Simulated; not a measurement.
Reactions of CH$_{7}$FO$_{2}$Si$_{2}$ (`CO[SiH](F)O[SiH3]`).

Program: an electronic-structure code. Geometries: PBE0-D4/def2-TZVP. ΔE: electronic, gas phase. CCSD(T)/CBS adds triple-zeta CCSD(T) − MP2 to the extrapolated MP2 energy (def2 sets, frozen cores). This one scheme is used for every species. DFT in def2-TZVPP. Elements past krypton have def2 core potentials. For Mg, W outer-core shells are correlated without core-valence functions, which leaves a few kJ/mol of doubt a bond. One conformer a species, not always the lowest.

```json
{"reaction": "`CO[SiH](F)O[SiH3]` + `[NH2][Mg][Cl]` → `CO[SiH](N)F` + `[SiH3][O][Mg][Cl]`", "HF/CBS(def2) (kcal/mol)": "-7.0", "PBE-D4 (kcal/mol)": "-7.2", "ωB97X-V (kcal/mol)": "-7.2", "CCSD(T)/CBS(def2) (kcal/mol)": "-7.7"}
{"reaction": "`CO[SiH](F)O[SiH3]` + `O=C([SiH3])S` → `CO[SiH](F)S` + `O=C([SiH3])O[SiH3]`", "HF/CBS(def2) (kcal/mol)": "14.4", "PBE-D4 (kcal/mol)": "11.0", "ωB97X-V (kcal/mol)": "10.6", "CCSD(T)/CBS(def2) (kcal/mol)": "13.3"}
{"reaction": "`CO[SiH](F)O[SiH3]` + `N=C=O` → `CO[SiH](F)N=C=O` + `O[SiH3]`", "HF/CBS(def2) (kcal/mol)": "7.3", "PBE-D4 (kcal/mol)": "6.0", "ωB97X-V (kcal/mol)": "6.7", "CCSD(T)/CBS(def2) (kcal/mol)": "7.0"}
{"reaction": "`CO[SiH](F)O[SiH3]` + `NBS` → `[SiH3]NBS` + `CO[SiH](O)F`", "HF/CBS(def2) (kcal/mol)": "18.1", "PBE-D4 (kcal/mol)": "13.1", "ωB97X-V (kcal/mol)": "14.8", "CCSD(T)/CBS(def2) (kcal/mol)": "14.5"}
{"reaction": "`CO[SiH](F)O[SiH3]` + HCl → `F[SiH](Cl)O[SiH3]` + CH₃OH", "HF/CBS(def2) (kcal/mol)": "4.7", "PBE-D4 (kcal/mol)": "1.0", "ωB97X-V (kcal/mol)": "2.9", "CCSD(T)/CBS(def2) (kcal/mol)": "3.2"}
{"reaction": "`CO[SiH](F)O[SiH3]` + `[O]=[W](=[O])([F])[Cl]` → `CO[SiH](Cl)O[SiH3]` + `[O]=[W](=[O])([F])[F]`", "HF/CBS(def2) (kcal/mol)": "14.0", "PBE-D4 (kcal/mol)": "9.5", "ωB97X-V (kcal/mol)": "10.0", "CCSD(T)/CBS(def2) (kcal/mol)": "13.5"}
{"reaction": "`CO[SiH](F)O[SiH3]` + `C=CC` → `CO[SiH2]F` + `C=CCO[SiH3]`", "HF/CBS(def2) (kcal/mol)": "57.3", "PBE-D4 (kcal/mol)": "51.4", "ωB97X-V (kcal/mol)": "53.4", "CCSD(T)/CBS(def2) (kcal/mol)": "55.4"}
```

Largest T1 diagnostic: 0.023, for `[O]=[W](=[O])([F])[F]`.

Wall-clock times of runs on species here (2 to 13 atoms): PBE-D4/def2-TZVPP single point (22 runs), 0.25 to 12 s each on 2 to 4 threads, plus one NVIDIA H100 GPU for 3 of the runs; PBE0-D4/def2-TZVP vibrational analysis (19 runs), 1.5 s to 3.1 min each on 2 to 4 threads, plus one NVIDIA H100 GPU for one of the runs. They ran on various AMD EPYC, Arm Neoverse and Intel Xeon processors (where recorded). Some hosts and some GPUs were shared with other jobs. The program was a development build.
